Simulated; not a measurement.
All-electron atom: Tc18+ in [Ar] 3d7.

All-electron calculation, Dirac Kohn-Sham, HCTH/407, spin-unpolarised, spherical densities, point nucleus; open shells are shared between the two j in proportion to 2j + 1. Program: a radial shooting solver on a logarithmic mesh with Libxc functionals.

Energy parts (hartree):
| part | energy |
|---|---|
| total | -4134.45150 |
| kinetic | 4299.85830 |
| electron-nucleus | -9480.41399 |
| Hartree | 1158.83067 |
| exchange-correlation | -112.72648 |

Orbitals (lengths in bohr, moments of r in powers of bohr; r(90%) holds 90 % of the orbital's charge):
orbital  occ.  eigenvalue (hartree)     <r^2>  r(90%)      <r^4>      <r>
1s1/2       2             -786.7630  0.001588  0.0615  6.529e-06  0.03430
2s1/2       2             -129.6409   0.02617   0.230   0.001178   0.1489
2p1/2       2             -121.2814   0.01969   0.207  0.0007769   0.1267
2p3/2       4             -116.9152   0.02103   0.213  0.0008734   0.1313
3s1/2       2             -37.26357    0.1816   0.585    0.04966   0.3989
3p1/2       2             -34.06880    0.1752   0.582    0.04830   0.3890
3p3/2       4             -33.25526    0.1831   0.595    0.05255   0.3979
3d3/2     2.8             -27.75514    0.1563   0.570    0.04354   0.3642
3d5/2     4.2             -27.58846    0.1585   0.573    0.04465   0.3670
4s1/2       0             -16.57313    0.7924    1.19     0.8704   0.8408
4p1/2       0             -15.37785    0.8240    1.22     0.9545   0.8548
4p3/2       0             -15.14807    0.8492    1.24      1.012   0.8680

The highest occupied level is 3d5/2 at -750.72 eV. Summed over all electrons, <r^2> = 2.728 bohr^2, which gives a Langevin (diamagnetic) susceptibility term of -2.16 x 10^-6 cm^3/mol. For comparison, the ionisation energy in NIST's Atomic Spectra Database is 773 eV (theoretical). In exact Kohn-Sham theory the highest level is minus the ionisation energy, but local and semilocal functionals leave it too shallow, through self-interaction and a potential that decays too fast; potentials with the right tail come closer.

Beside tabulated values, note that spin-unpolarised runs miss the spin-polarisation part of the exchange energy of open shells.

Run time: the run behind this took 0.13 s on one thread (processor not recorded).
